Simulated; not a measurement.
System: HSiOF3, charge 0, singlet. HSiOF3 (trifluoro(hydroxy)silane, SMILES O[Si](F)(F)F).
B3LYP-D3(BJ)/def2-TZVP minimum from the program:
```xyz
6

O      1.4970    -0.0276     0.5949
Si     0.0000    -0.0007     0.0079
F     -0.2727    -1.1838    -0.9999
F     -0.9887    -0.1329     1.2210
F     -0.3201     1.3378    -0.7637
H      2.2586     0.0411     0.0145
```

Atomisation energy term by term, kcal/mol (programs: the program). UHF or UKS for unpaired electrons; spin-orbit terms are left out. Cores are frozen in correlated methods. Rows without X2C or -DK are non-relativistic. CBS(X,Y): correlation extrapolated as X^-3, Hartree-Fock from the larger set. A bracket is a step between two methods taken in the basis named. '+ core + X2C': CCSD(T) terms for core correlation (cc-pwCVTZ, 1s frozen past Ne) and scalar relativity (cc-pVTZ-DK). For partners of very few electrons the exact lower level stands in for a higher one.

```json
[
 {"term": "Hartree-Fock", "basis": "cc-pV(Q+d)Z", "kcal/mol": "481.72"},
 {"term": "CCSD correlation", "basis": "CBS(cc-pV(T+d)Z,cc-pV(Q+d)Z)", "kcal/mol": "165.87"},
 {"term": "(T)", "basis": "CBS(cc-pV(T+d)Z,cc-pV(Q+d)Z)", "kcal/mol": "12.16"},
 {"term": "CCSDT(Q) - CCSD(T)", "basis": "cc-pV(D+d)Z", "kcal/mol": "0.84"},
 {"term": "core correlation", "basis": "cc-pwCVTZ", "kcal/mol": "0.55"},
 {"term": "scalar relativity", "basis": "X2C, cc-pVTZ-DK", "kcal/mol": "-1.93"},
 {"term": "minus zero-point energy", "basis": "B3LYP-D3(BJ)/def2-TZVP, harmonic", "kcal/mol": "-14.70"},
 {"term": "sum: D0", "basis": "", "kcal/mol": "644.5"}
]
```
